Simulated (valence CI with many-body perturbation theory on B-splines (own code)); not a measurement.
E1 transitions of Bh XCIV

Level of theory: configuration interaction combined with many-body perturbation theory (CI+MBPT): four valence electrons over a frozen Dirac-Fock core [Ne], a basis of 11 s, 11 p, 10 d, 8 f, 5 g, 2 h functions for each j, with the one-electron correlation potential Σ1 (screened to all orders), the two-electron term Σ2, the three-electron term Σ3, Breit, model QED; selected single and double excitations, second order for the rest, scaled by the run's own slope (own B-spline code, finite nucleus).

The last digits are not significant, and no measured levels were compared; by estimate large intervals hold to a few tenths of a per cent, small ones and those within an open d or f shell to about a per cent. Among the levels kept, up to 690 cm⁻¹ of a level comes from second order outside the variational space, and about a tenth of that is noise between levels of different J, which matters for small intervals.

Lines 1 to 50 of 518 in falling wavelength, among levels below 8330.8 eV, chosen from the strongest by gf and those to the six lowest levels. Wavelengths and rates use the calculated energies. Electric multipoles are in the length gauge, E1 and E2 with the static RPA response of the core. Weak lines are less certain than strong ones. Lines between different terms over intervals too small for the method are left out, as are lines whose strength nearly cancels. The highest levels of a list are the least certain.

Levels are named by their leading jj configuration (3d3/2^4 stands for four electrons in 3d with j = 3/2), which in mixed levels can hold well under half, so a name can repeat and another be missing. Letters in brackets count levels of one name in rising energy.

| λ vac (nm) | Upper | Lower | A (s⁻¹) | S (a.u.) |
| --- | --- | --- | --- | --- |
| 9.177 | (3s 3p1/2^2 4p1/2) J=1 | (3s 3p1/2^2 4s) J=1 | 2.45e+10 | 2.80e-02 |
| 4.946 | (3s 3p1/2 3d3/2 3d5/2) J=5 | (3s^2 3d3/2 3d5/2) J=4 | 2.54e+10 | 1.67e-02 |
| 4.189 | (3s 3p1/2 3p3/2 3d5/2) J=5 | (3s^2 3p3/2 3d5/2) J=4 | 5.18e+10 | 2.07e-02 |
| 4.180 | (3s 3p1/2 3d5/2^2) J=5 | (3s^2 3d5/2^2) J=4 | 6.59e+10 | 2.61e-02 |
| 4.099 | (3s 3p1/2 3p3/2 3d5/2) J=4 [c] | (3s^2 3p3/2 3d5/2) J=3 | 3.95e+10 | 1.21e-02 |
| 4.097 | (3s 3p1/2 3d5/2^2) J=3 [a] | (3s^2 3d5/2^2) J=2 | 6.24e+10 | 1.48e-02 |
| 4.096 | (3s 3p1/2^2 3p3/2) J=2 | (3s^2 3p1/2 3p3/2) J=2 | 3.21e+10 | 5.45e-03 |
| 4.039 | (3s 3p1/2 3p3/2 3d5/2) J=3 [b] | (3s^2 3p3/2 3d5/2) J=2 | 5.40e+10 | 1.23e-02 |
| 3.983 | (3s 3p1/2 3p3/2 3d3/2) J=3 [c] | (3s^2 3p3/2 3d3/2) J=3 | 5.80e+10 | 1.27e-02 |
| 3.932 | (3s 3p1/2^2 3p3/2) J=2 | (3s^2 3p1/2 3p3/2) J=1 | 4.60e+10 | 6.90e-03 |
| 3.917 | (3s 3p1/2^2 3d5/2) J=3 | (3s^2 3p1/2 3d5/2) J=2 | 7.09e+10 | 1.47e-02 |
| 3.900 | (3s 3p1/2 3d3/2 3d5/2) J=4 [b] | (3s 3p1/2 3p3/2 3d5/2) J=3 [c] | 4.79e+10 | 1.26e-02 |
| 3.845 | (3p1/2^2 3p3/2 3d5/2) J=3 | (3s 3p1/2 3p3/2 3d5/2) J=2 [c] | 5.72e+10 | 1.12e-02 |
| 3.828 | (3s 3p1/2^2 3d3/2) J=1 | (3s^2 3p1/2 3d3/2) J=2 | 8.81e+10 | 7.32e-03 |
| 3.824 | (3s 3p1/2 3d5/2^2) J=4 [b] | (3s^2 3d5/2^2) J=4 | 5.57e+10 | 1.38e-02 |
| 3.792 | (3s 3p1/2 3d5/2^2) J=3 [b] | (3s^2 3d5/2^2) J=4 | 7.27e+10 | 1.37e-02 |
| 3.782 | (3s 3p1/2^2 3d3/2) J=1 | (3s 3p1/2^2 3p3/2) J=1 | 3.74e+10 | 2.99e-03 |
| 3.765 | (3p1/2^2 3d5/2^2) J=4 | (3s 3p1/2 3d5/2^2) J=3 [b] | 9.95e+10 | 2.36e-02 |
| 3.734 | (3p1/2^2 3d5/2^2) J=4 | (3s 3p1/2 3d5/2^2) J=4 [b] | 8.46e+10 | 1.96e-02 |
| 3.697 | (3s 3p1/2^2 3p3/2) J=1 | (3s^2 3p1/2 3p3/2) J=2 | 9.54e+10 | 7.14e-03 |
| 3.693 | (3p1/2^2 3p3/2 3d3/2) J=3 | (3s 3p1/2 3p3/2 3d3/2) J=3 [c] | 7.27e+10 | 1.27e-02 |
| 3.684 | (3s 3p1/2^2 3d5/2) J=2 | (3s^2 3p1/2 3d5/2) J=3 | 1.04e+11 | 1.28e-02 |
| 3.680 | (3s 3p1/2^2 3d3/2) J=2 | (3s^2 3p1/2 3d3/2) J=2 | 8.03e+10 | 9.88e-03 |
| 3.667 | (3p1/2^2 3d3/2 3d5/2) J=3 | (3s 3p1/2 3d3/2 3d5/2) J=3 [b] | 7.89e+10 | 1.34e-02 |
| 3.664 | (3p1/2^2 3d5/2^2) J=2 | (3s 3p1/2 3d5/2^2) J=2 [b] | 1.14e+11 | 1.39e-02 |
| 3.654 | (3s^2 3p1/2 3d3/2) J=2 | (3s^2 3p1/2 3p3/2) J=2 | 3.17e+10 | 3.81e-03 |
| 3.637 | (3s 3p1/2^2 3d3/2) J=2 | (3s 3p1/2^2 3p3/2) J=1 | 2.91e+10 | 3.45e-03 |
| 3.590 | (3p1/2^2 3p3/2 3d5/2) J=3 | (3s 3p1/2 3p3/2 3d5/2) J=4 [c] | 7.88e+10 | 1.26e-02 |
| 3.580 | (3s 3p1/2 3p3/2 3d5/2) J=3 [c] | (3s^2 3p3/2 3d5/2) J=4 | 7.67e+10 | 1.22e-02 |
| 3.563 | (3s 3p1/2^2 3p3/2) J=1 | (3s^2 3p1/2 3p3/2) J=1 | 4.18e+10 | 2.80e-03 |
| 3.532 | (3s 3p3/2 3d3/2^2) J=3 [a] | (3s 3p3/2^2 3d3/2) J=4 | 1.19e+11 | 1.81e-02 |
| 3.531 | (3p1/2^2 3d3/2^2) J=2 | (3p1/2^2 3p3/2 3d3/2) J=2 | 1.09e+11 | 1.19e-02 |
| 3.527 | (3p1/2^2 3d3/2 3d5/2) J=2 | (3p1/2^2 3p3/2 3d5/2) J=3 | 1.04e+11 | 1.13e-02 |
| 3.509 | (3s 3p1/2 3d3/2^2) J=3 | (3s 3p1/2 3p3/2 3d3/2) J=4 | 9.87e+10 | 1.47e-02 |
| 3.503 | (3p1/2^2 3d5/2^2) J=2 | (3s 3p1/2 3d5/2^2) J=3 [a] | 1.73e+11 | 1.84e-02 |
| 3.502 | (3p1/2^2 3d3/2 3d5/2) J=4 | (3s 3p1/2 3d3/2 3d5/2) J=4 [c] | 8.18e+10 | 1.56e-02 |
| 3.498 | (3p1/2^2 3p3/2 3d5/2) J=2 | (3s 3p1/2 3p3/2 3d5/2) J=3 [b] | 1.42e+11 | 1.50e-02 |
| 3.496 | (3p1/2^2 3d3/2^2) J=2 | (3s 3p1/2 3d3/2^2) J=3 | 1.85e+11 | 1.95e-02 |
| 3.492 | (3s 3p1/2 3p3/2 3d3/2) J=2 [b] | (3s 3p1/2 3p3/2^2) J=3 | 1.58e+11 | 1.66e-02 |
| 3.447 | (3p1/2^2 3d5/2^2) J=4 | (3s 3p1/2 3d5/2^2) J=5 | 1.63e+11 | 2.96e-02 |
| 3.439 | (3s 3p1/2^2 3d3/2) J=1 | (3s 3p1/2^2 3p3/2) J=2 | 1.98e+10 | 1.19e-03 |
| 3.436 | (3p1/2^2 3d3/2 3d5/2) J=4 | (3s 3p1/2 3d3/2 3d5/2) J=5 | 1.64e+11 | 2.96e-02 |
| 3.431 | (3p1/2^2 3p3/2 3d3/2) J=1 | (3s 3p1/2 3p3/2 3d3/2) J=2 [b] | 1.72e+11 | 1.03e-02 |
| 3.405 | (3p1/2^2 3d3/2 3d5/2) J=3 | (3s 3p1/2 3d3/2 3d5/2) J=4 [b] | 1.55e+11 | 2.11e-02 |
| 3.367 | (3s 3p1/2 3d3/2 3d5/2) J=4 [b] | (3s 3p1/2 3p3/2 3d5/2) J=5 | 1.05e+11 | 1.77e-02 |
| 3.319 | (3s 3p1/2^2 3d3/2) J=2 | (3s 3p1/2^2 3p3/2) J=2 | 1.56e+10 | 1.41e-03 |
| 3.226 | (3p1/2^2 3p3/2 3d3/2) J=3 | (3s 3p1/2 3p3/2 3d3/2) J=4 | 8.70e+10 | 1.01e-02 |
| 2.895 | (3s^2 3p1/2 3d3/2) J=1 | (3s^2 3p1/2 3p3/2) J=2 | 3.04e+10 | 1.09e-03 |
| 2.812 | (3s^2 3p1/2 3d3/2) J=1 | (3s^2 3p1/2 3p3/2) J=1 | 2.11e+09 | 6.94e-05 |
| 1.697 | (3s 3p1/2 3d5/2^2) J=3 [b] | (3s^2 3d3/2 3d5/2) J=2 | 3.14e+11 | 5.31e-03 |

The run behind this took 97 s on one thread of Arm Neoverse V2. The host was shared, so the time is rough.
